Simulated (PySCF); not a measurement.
Here is a job for PySCF.
```python
from pyscf import gto, scf, dft

mol = gto.Mole()
mol.atom = '''
    C    -1.732400   -0.094445   -0.021139
    O    -0.503809   -0.776494   -0.174462
    C     0.558563    0.002010    0.000425
    O     1.714342   -0.404903   -0.091068
    O     0.430504    1.215688    0.273157
    H    -1.499660    0.963294    0.216534
    H    -2.292764   -0.538921    0.801899
    H    -2.292848   -0.144092   -0.955159
'''
mol.basis = '6-311g**'
mol.charge = 0
mol.spin = 1
mol.verbose = 5
mol.build()

mf = dft.UKS(mol)
mf.xc = 'blyp'
mf = mf.density_fit(auxbasis='def2-universal-jkfit')
mf.kernel()
mf.analyze()
```

### Question
Estimate the nuclear repulsion energy that DF-BLYP/6-311G** run with PySCF returns for this input.

### Answer
177.2490 Eh

### Question
Predict the dipole moment from DF-BLYP/6-311G**.

### Answer
3.10 D

### Question
Predict the number of basis functions from DF-BLYP/6-311G**.

### Answer
108

The dipole moment belongs to the state on which the SCF converged, which isn't shown to be the lowest.
